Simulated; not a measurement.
Reactions of C4H2 (`C#CC#C`).

Gas-phase electronic energies from the program, PBE0-D4/def2-TZVP geometries. CBS: MP2 limit from def2 TZ/QZ plus the TZ coupled-cluster correction, frozen cores. This one scheme is used for every species. Functionals use def2-TZVPP. Elements past krypton have def2 core potentials. For Ge, Sn outer-core shells are correlated without core-valence functions, which leaves a few kJ/mol of doubt a bond. Scalar relativity is left out up to krypton. Each species was taken in one conformer, which may not be the lowest.

| reaction | CCSD(T)/CBS(def2) (eV) |
| --- | --- |
| `C#CC#C` + `[OH][GeH3]` → `C#[C][GeH2][OH]` + acetylene | -0.20 |
| `C#CC#C` + `N=CO` → `C#COC=N` + acetylene | 1.22 |
| `C#CC#C` + CH₃NH₂ → `C#CNC` + acetylene | ? |
| `C#CC#C` + `[NH2][SnH2][OH]` → `C#C[O][SnH2][NH2]` + acetylene | 0.63 |

Task: Fill in the missing values. (Estimate.)

Result: the program gave: `C#CC#C` + CH₃NH₂ → `C#CNC` + acetylene: +0.52 eV.

Largest T1 diagnostic: 0.015, for `C#COC=N`.

Wall times of runs on species here: PBE0-D4/def2-TZVP vibrational analysis (9 runs), 6 s to 2.4 min each. They ran on 2 to 4 threads of various Arm Neoverse and Intel Xeon processors (where recorded). Some shared hosts; development build.
